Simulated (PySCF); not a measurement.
Isomers of C6H10F2SSi.

All values: PBE0/pcSseg-1 (PySCF) at GFN2-xTB geometries, gas phase, one conformer each.

(1) Rank by the highest Hirshfeld charge on any atom, highest value first.
A. `[F:1][CH2:2][C@:3]1([SiH2:4][F:5])[CH2:6][CH2:7][C:8](=[S:9])[CH2:10]1` with F1–C2–C3–Si4 53°, C2–C3–Si4–F5 177°, C2–C3–C6–C7 -80°, C3–C6–C7–C8 -23°, C6–C7–C8–S9 -179°, C7–C8–C10–C3 20°
B. `[F:1][CH:2]([F:3])[C@H:4]1[CH2:5][CH2:6][C:7](=[S:8])[CH2:9][SiH2:10]1` with F1–C2–C4–C5 69°, C2–C4–C5–C6 179°, C4–C5–C6–C7 -66°, C5–C6–C7–S8 -99°, C6–C7–C9–Si10 -66°
C. `[CH:1]#[C:2][C@H:3]([CH2:4][S:5][CH2:6][CH3:7])[SiH:8]([F:9])[F:10]` with C2–C3–C4–S5 -72°, C3–C4–S5–C6 -118°, C4–S5–C6–C7 -76°, C2–C3–Si8–F9 174°
D. `[CH3:1][C:2]#[C:3][C@@H:4]([F:5])[C@H:6]([F:7])[SiH2:8][S:9][CH3:10]` with C3–C4–C6–F7 -42°, C4–C6–Si8–S9 -64°, C6–Si8–S9–C10 -177°
E. `S1[C@H]2C[C@H]([C@@H]1[SiH2]C[C@H]2F)F`

(2) Rank by dipole moment, lowest first.
A. `[CH3:1][S:2][SiH2:3][C@H:4]1[CH2:5][CH:6]=[C:7]1[CH:8]([F:9])[F:10]` with C1–S2–Si3–C4 178°, S2–Si3–C4–C5 71°, C6–C7–C8–F9 -150°
B. `[CH3:1][C:2]#[C:3][C@@H:4]([F:5])[C@@H:6]([F:7])[SiH2:8][S:9][CH3:10]` with C3–C4–C6–F7 154°, C4–C6–Si8–S9 160°, C6–Si8–S9–C10 60°
C. `F[C@@H]1C[SiH2][C@@H]2S[C@H]1C[C@H]2F`
D. `[CH:1]#[C:2][C@H:3]([CH2:4][S:5][CH2:6][CH3:7])[SiH:8]([F:9])[F:10]` with C2–C3–C4–S5 -72°, C3–C4–S5–C6 -118°, C4–S5–C6–C7 -76°, C2–C3–Si8–F9 174°
E. `[CH3:1][C:2]#[C:3][C@@H:4]([F:5])[C@H:6]([F:7])[SiH2:8][S:9][CH3:10]` with C3–C4–C6–F7 -42°, C4–C6–Si8–S9 -64°, C6–Si8–S9–C10 -177°
F. `[CH3:1][S:2][Si@@H:3]1[CH2:4][CH2:5][CH:6]=[C:7]([F:8])[C@@H:9]1[F:10]` with C1–S2–Si3–C4 -67°, S2–Si3–C4–C5 -116°, Si3–C4–C5–C6 -50°, C4–C5–C6–C7 58°, C6–C7–C9–F10 67°

(3) Rank by the highest IAO charge on any atom, highest value first.
A. `[F:1][CH2:2][C@:3]1([SiH2:4][F:5])[CH2:6][CH2:7][C:8](=[S:9])[CH2:10]1` with F1–C2–C3–Si4 53°, C2–C3–Si4–F5 177°, C2–C3–C6–C7 -80°, C3–C6–C7–C8 -23°, C6–C7–C8–S9 -179°, C7–C8–C10–C3 20°
B. `[CH3:1][C:2]#[C:3][C@@H:4]([F:5])[C@@H:6]([F:7])[SiH2:8][S:9][CH3:10]` with C3–C4–C6–F7 154°, C4–C6–Si8–S9 160°, C6–Si8–S9–C10 60°
C. `[F:1][CH:2]([F:3])[C@H:4]1[CH2:5][CH2:6][C:7](=[S:8])[CH2:9][SiH2:10]1` with F1–C2–C4–C5 69°, C2–C4–C5–C6 179°, C4–C5–C6–C7 -66°, C5–C6–C7–S8 -99°, C6–C7–C9–Si10 -66°
D. `[F:1][CH:2]([F:3])[C@@H:4]1[CH2:5][C:6](=[S:7])[CH2:8][CH2:9][SiH2:10]1` with F1–C2–C4–C5 86°, C2–C4–C5–C6 -69°, C4–C5–C6–S7 110°, C5–C6–C8–C9 70°, C6–C8–C9–Si10 -55°
E. `[CH3:1][S:2][Si@@H:3]1[CH2:4][CH2:5][CH:6]=[C:7]([F:8])[C@@H:9]1[F:10]` with C1–S2–Si3–C4 -67°, S2–Si3–C4–C5 -116°, Si3–C4–C5–C6 -50°, C4–C5–C6–C7 58°, C6–C7–C9–F10 67°
F. `[CH:1]#[C:2][C@H:3]([CH2:4][S:5][CH2:6][CH3:7])[SiH:8]([F:9])[F:10]` with C2–C3–C4–S5 -72°, C3–C4–S5–C6 -118°, C4–S5–C6–C7 -76°, C2–C3–Si8–F9 174°

Answers

(1) C (+0.499 e), A (+0.422 e), B (+0.351 e), E (+0.323 e), D (+0.299 e).

(2) E (1.14 D), A (1.74 D), D (2.05 D), B (2.55 D), C (2.98 D), F (3.45 D).

(3) F (+1.470 e), A (+1.075 e), E (+0.814 e), C (+0.767 e), D (+0.740 e), B (+0.681 e).

All values together:

```csv
SMILES,μ (D),HOMO (eV),LUMO (eV),lowest IAO charge (e),highest IAO charge (e),lowest Hirshfeld charge (e),highest Hirshfeld charge (e)
FC(F)[C@H]1CCC(=S)C[SiH2]1,1.42,-6.36,-2.07,-0.541 (C),+0.767 (Si),-0.159 (C),+0.351 (Si)
CS[SiH2][C@H]1CC=C1C(F)F,1.74,-6.73,-0.54,-0.499 (C),+0.687 (Si),-0.116 (C),+0.297 (Si)
CS[Si@@H]1CCC=C(F)[C@H]1F,1.51,-7.07,-0.52,-0.534 (C),+0.819 (Si),-0.156 (C),+0.326 (Si)
F[C@@H]1C[SiH2][C@@H]2S[C@H]1C[C@H]2F,2.98,-6.47,0.35,-0.564 (C),+0.746 (Si),-0.171 (C),+0.323 (Si)
CS[Si@@H]1CCC=C(F)[C@@H]1F,3.45,-6.97,-0.63,-0.544 (C),+0.814 (Si),-0.159 (C),+0.322 (Si)
FC[C@]1([SiH2]F)CCC(=S)C1,1.56,-6.44,-2.18,-0.544 (F),+1.075 (Si),-0.202 (F),+0.422 (Si)
CC#C[C@@H](F)[C@H](F)[SiH2]SC,1.14,-7.01,0.01,-0.496 (C),+0.690 (Si),-0.112 (F/C),+0.299 (Si)
C#C[C@H](CSCC)[SiH](F)F,2.05,-6.80,0.30,-0.533 (F),+1.470 (Si),-0.203 (F),+0.499 (Si)
FC(F)[C@@H]1CC(=S)CC[SiH2]1,3.01,-6.46,-2.14,-0.534 (C),+0.740 (Si),-0.155 (C),+0.331 (Si)
CC#C[C@@H](F)[C@@H](F)[SiH2]SC,2.55,-6.83,0.19,-0.498 (C),+0.681 (Si),-0.116 (C),+0.293 (Si)
```

Conformers: `[F:1][CH:2]([F:3])[C@H:4]1[CH2:5][CH2:6][C:7](=[S:8])[CH2:9][SiH2:10]1` with F1–C2–C4–C5 69°, C2–C4–C5–C6 179°, C4–C5–C6–C7 -66°, C5–C6–C7–S8 -99°, C6–C7–C9–Si10 -66°; `[CH3:1][S:2][SiH2:3][C@H:4]1[CH2:5][CH:6]=[C:7]1[CH:8]([F:9])[F:10]` with C1–S2–Si3–C4 178°, S2–Si3–C4–C5 71°, C6–C7–C8–F9 -150°; `[CH3:1][S:2][Si@@H:3]1[CH2:4][CH2:5][CH:6]=[C:7]([F:8])[C@H:9]1[F:10]` with C1–S2–Si3–C4 -177°, S2–Si3–C4–C5 -139°, Si3–C4–C5–C6 58°, C4–C5–C6–C7 -56°, C6–C7–C9–F10 -74°; `[CH3:1][S:2][Si@@H:3]1[CH2:4][CH2:5][CH:6]=[C:7]([F:8])[C@@H:9]1[F:10]` with C1–S2–Si3–C4 -67°, S2–Si3–C4–C5 -116°, Si3–C4–C5–C6 -50°, C4–C5–C6–C7 58°, C6–C7–C9–F10 67°; `[F:1][CH2:2][C@:3]1([SiH2:4][F:5])[CH2:6][CH2:7][C:8](=[S:9])[CH2:10]1` with F1–C2–C3–Si4 53°, C2–C3–Si4–F5 177°, C2–C3–C6–C7 -80°, C3–C6–C7–C8 -23°, C6–C7–C8–S9 -179°, C7–C8–C10–C3 20°; `[CH3:1][C:2]#[C:3][C@@H:4]([F:5])[C@H:6]([F:7])[SiH2:8][S:9][CH3:10]` with C3–C4–C6–F7 -42°, C4–C6–Si8–S9 -64°, C6–Si8–S9–C10 -177°; `[CH:1]#[C:2][C@H:3]([CH2:4][S:5][CH2:6][CH3:7])[SiH:8]([F:9])[F:10]` with C2–C3–C4–S5 -72°, C3–C4–S5–C6 -118°, C4–S5–C6–C7 -76°, C2–C3–Si8–F9 174°; `[F:1][CH:2]([F:3])[C@@H:4]1[CH2:5][C:6](=[S:7])[CH2:8][CH2:9][SiH2:10]1` with F1–C2–C4–C5 86°, C2–C4–C5–C6 -69°, C4–C5–C6–S7 110°, C5–C6–C8–C9 70°, C6–C8–C9–Si10 -55°; `[CH3:1][C:2]#[C:3][C@@H:4]([F:5])[C@@H:6]([F:7])[SiH2:8][S:9][CH3:10]` with C3–C4–C6–F7 154°, C4–C6–Si8–S9 160°, C6–Si8–S9–C10 60°.

Run times: 10 timed runs behind this (PBE0/pcSseg-1 NMR shielding; inputs of 20 atoms) took 80 s to 2.3 min of wall time each (median 1.7 min), on one thread of Arm Neoverse N1 or Intel Xeon. The hosts were shared with other jobs.
